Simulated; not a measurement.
Results of a calculation; reference values are marked as such.
All-electron atom: neutral chlorine in [Ne] 3s1 3p5 4s1 (not the ground configuration). Level of theory: Dirac Kohn-Sham, LDA (Slater exchange, Perdew-Wang correlation), spin-unpolarised, spherical densities, finite nucleus; open shells fill j = l - 1/2 first; Fermi nuclear charge, rms radius 3.3654 fm (a radial shooting solver on a logarithmic mesh with Libxc functionals).

Radial electron density D(r) = 4 pi r^2 rho(r):

| r (bohr) | D(r) (e/bohr) |
|---|---|
| 0.004541 | 0.7403 |
| 0.005244 | 0.9619 |
| 0.006056 | 1.245 |
| 0.006938 | 1.583 |
| 0.008013 | 2.031 |
| 0.009254 | 2.592 |
| 0.01069 | 3.285 |
| 0.01234 | 4.134 |
| 0.01425 | 5.156 |
| 0.01646 | 6.368 |
| 0.01901 | 7.775 |
| 0.02196 | 9.368 |
| 0.02536 | 11.12 |
| 0.02905 | 12.86 |
| 0.03355 | 14.72 |
| 0.03875 | 16.48 |
| 0.04475 | 17.98 |
| 0.05168 | 19.05 |
| 0.05968 | 19.57 |
| 0.06893 | 19.42 |
| 0.07961 | 18.62 |
| 0.09193 | 17.30 |
| 0.1062 | 15.75 |
| 0.1226 | 14.35 |
| 0.1405 | 13.54 |
| 0.1622 | 13.52 |
| 0.1874 | 14.43 |
| 0.2164 | 16.04 |
| 0.2499 | 17.81 |
| 0.2886 | 19.04 |
| 0.3333 | 19.11 |
| 0.3849 | 17.70 |
| 0.4446 | 14.97 |
| 0.5134 | 11.48 |
| 0.5882 | 8.237 |
| 0.6793 | 5.552 |
| 0.7845 | 4.025 |
| 0.906 | 3.588 |
| 1.046 | 3.809 |
| 1.208 | 4.136 |
| 1.396 | 4.154 |
| 1.612 | 3.721 |
| 1.861 | 2.948 |
| 2.15 | 2.072 |
| 2.483 | 1.311 |
| 2.844 | 0.8015 |
| 3.285 | 0.4857 |
| 3.794 | 0.3348 |
| 4.381 | 0.2675 |
| 5.06 | 0.2236 |
| 5.843 | 0.1757 |
| 6.749 | 0.1217 |
| 7.794 | 0.07182 |
| 9.001 | 0.03517 |
| 10.39 | 0.01398 |
| 11.91 | 0.004739 |
| 13.75 | 0.001181 |
| 15.88 | 0.0002237 |

D(r) has 3 maxima, at r = 0.0621, 0.313, 1.31 bohr, and minima at 0.151, 0.906 bohr, inside which lie 2.17, 10.39 electrons.

The run behind this took 0.11 s of wall time on one thread (processor not recorded).
